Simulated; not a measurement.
Saddle point of CH7FGeO, closed shell (CH₅FGe ([CH3][GeH2][F]) + H₂O → CH₆GeO ([CH3][GeH2][OH]) + HF; bonds formed: Ge1–O7, F2–H6; bonds broken: Ge1–F2, H6–O7), PBE0-D4/def2-TZVP structure:

Ge1  (-0.651, 0.051, -0.175)
F2  (0.405, -1.742, -0.156)
H3  (-1.883, -0.867, -0.196)
H4  (-1.125, 1.363, -0.885)
C5  (0.201, 0.559, 1.483)
H6  (0.848, -1.086, -1.230)
O7  (0.729, -0.122, -1.658)
H8  (-0.393, 1.324, 1.986)
H9  (0.324, -0.312, 2.122)
H10  (1.183, 0.977, 1.256)
H11  (0.363, -0.146, -2.547)
(Å)

Energies are electronic, without zero-point energy. Barriers and step energies count from the start structure reached by relaxing down the imaginary mode; all methods use the PBE0-D4 structures, on which another method's saddle can fall below an end. Computed with an electronic-structure code (basis: def2-TZVPP, with def2-QZVPP for the basis limit); correlated methods freeze the cores. Filled d shells of the heavier atoms are correlated. The def2 sets are not built for correlating such inner shells, so the correlated values are less sure here. B3LYP uses VWN-RPA correlation. Extrapolation: Hartree–Fock as exp(−7.88 √X), correlation as X^−2.97.

```tsv
method	barrier (kJ/mol)	step energy (kJ/mol)
SPW92	60.9	1.0
PBE-D4	?	12.0
BLYP-D4	100.5	16.0
r2SCAN-D4	97.1	15.9
B97M-V	109.7	22.6
PBE0-D4	101.3	12.0
B3LYP-D4	108.7	15.7
r2SCAN0-D4	105.7	14.5
BHLYP-D4	121.4	17.3
CAM-B3LYP-D4	108.2	15.5
wB97X-V	108.8	17.1
wB97M-V	104.9	17.1
B2PLYP	?	15.4
PBE-QIDH	107.9	11.4
RPA on PBE	110.7	15.2
HF	156.9	26.1
MP2	?	10.2
CCSD	119.8	14.7
CCSD(T)	112.0	13.1
```

Task: Fill in the withheld barriers. (To be estimated.)

Result: Computed: PBE-D4 89.0; B2PLYP 111.3; MP2 108.8 kJ/mol. Each is the energy of the saddle less that of the start structure, by the same method.

For comparison, the barrier by CCSD(T) at an estimated basis limit (MP2 extrapolated from triple and quadruple zeta, plus CCSD(T) − MP2 in triple zeta) is 115.1 kJ/mol.

No T1 diagnostic of these runs exceeds 0.012.

The step is the kind of ligand exchange by which a precursor binds to a hydroxyl group, or is hydrolysed, in atomic layer deposition of oxides.

Labels in which every atom is bracketed show which atoms are joined, not bond orders.

For scale, one of the runs: CCSD(T)/def2-TZVPP, 239 basis functions, launched by `dft run in.yaml --threads 8 --pin off --events-out ev --progress --plain --max-ram 19148MiB`. The run took 22 s on 8 CPU threads of an Intel Xeon 6975P-C (shared host), with 5.2 GiB of host memory at its peak.
